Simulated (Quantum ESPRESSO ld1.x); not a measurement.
Np41+, configuration [Kr] 4d10 4f6.

All-electron calculation, Dirac Kohn-Sham, LDA (Slater exchange, Perdew-Zunger correlation), spin-unpolarised, spherical densities, point nucleus; open shells are shared between the two j in proportion to 2j + 1. Program: ld1.x of Quantum ESPRESSO 7.5.

Energy parts (hartree):
| part | energy |
|---|---|
| total | -27876.67 |
| kinetic | 34616.03 |
| electron-nucleus | -69073.84 |
| Hartree | 6986.82 |
| exchange-correlation | -405.67 |

Orbitals (lengths in bohr, moments of r in powers of bohr; <r^-3> diverges for s and p1/2):
orbital     occ.  eigenvalue (hartree)      <r^2>      <r>  <r^-3>  <1/r>  small-component weight
1s1/2          2              -4428.72  0.0002536  0.01342       -  125.4                1.31e-01
2s1/2          2              -879.761   0.003730  0.05557       -  31.77                3.09e-02
2p1/2          2              -850.823   0.002565  0.04494       -  31.65                3.10e-02
2p3/2          4              -702.357   0.003728  0.05530   36750  23.07                2.61e-02
3s1/2          2              -267.200    0.02397   0.1443       -  11.58                1.07e-02
3p1/2          2              -254.158    0.02150   0.1354       -  11.47                1.06e-02
3p3/2          4              -219.537    0.02745   0.1537    9259  9.208                9.22e-03
3d3/2          4              -199.132    0.02053   0.1324    1648  9.103                9.09e-03
3d5/2          6              -192.134    0.02210   0.1378    1262  8.652                8.74e-03
4s1/2          2              -108.319     0.1035   0.3028       -  5.190                4.25e-03
4p1/2          2              -102.445     0.1019   0.2993       -  5.091                4.16e-03
4p3/2          4              -92.3097     0.1237   0.3304    2784  4.318                3.65e-03
4d3/2          4              -83.0980     0.1180   0.3207   482.2  4.178                3.48e-03
4d5/2          6              -81.1268     0.1242   0.3293   362.1  4.024                3.36e-03
4f5/2    2.57143              -69.5365     0.1052   0.3036   96.20  3.825                3.06e-03
4f7/2    3.42857              -68.9603     0.1077   0.3074   90.44  3.768                3.01e-03

The highest occupied level is 4f7/2 at -1876.5 eV. Summed over all electrons, <r^2> = 3.206 bohr^2, which gives a Langevin (diamagnetic) susceptibility term of -2.54 x 10^-6 cm^3/mol. The density falls to 0.001 e/bohr^3 at r = 0.97 bohr. For comparison, the ionisation energy in NIST's Atomic Spectra Database is 1910 eV (theoretical). In exact Kohn-Sham theory the highest level is minus the ionisation energy; the functional's error, spin-orbit coupling or QED terms that a run lacks, the filling of open shells and the uncertainty of a tabulated value can all part the two.

Beside tabulated values, note that spin-unpolarised runs miss the spin-polarisation part of the exchange energy of open shells.

Time and hardware: the run behind this needed 0.93 s of wall time on one thread (processor not recorded).
